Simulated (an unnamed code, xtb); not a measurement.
System: InF₂, charge 0, multiplicity 2. It need not be the lowest isomer of its formula. SMILES: [F][In][F]

Atoms: In1, F2, F3. Bonds: In1-F2, In1-F3.

Optimised bond lengths (Å) and angles (degrees) at several levels: GFN-FF with xtb; GFN1-xTB with xtb; GFN2-xTB with xtb; SVWN5/def2-TZVP with the unnamed code; PBE0/def2-TZVP with the unnamed code.

| coordinate | GFN-FF | GFN1-xTB | GFN2-xTB | SVWN5/def2-TZVP | PBE0/def2-TZVP |
|---|---|---|---|---|---|
| In1-F2 | 1.921 | ? | 2.130 | 1.952 | 1.957 |
| F2-In1-F3 | 180.0 | ? | 130.1 | 119.5 | 116.9 |

Problem. Complete the blanks.

Solution. 
- In1-F2, GFN1-xTB: 2.085
- F2-In1-F3, GFN1-xTB: 101.1
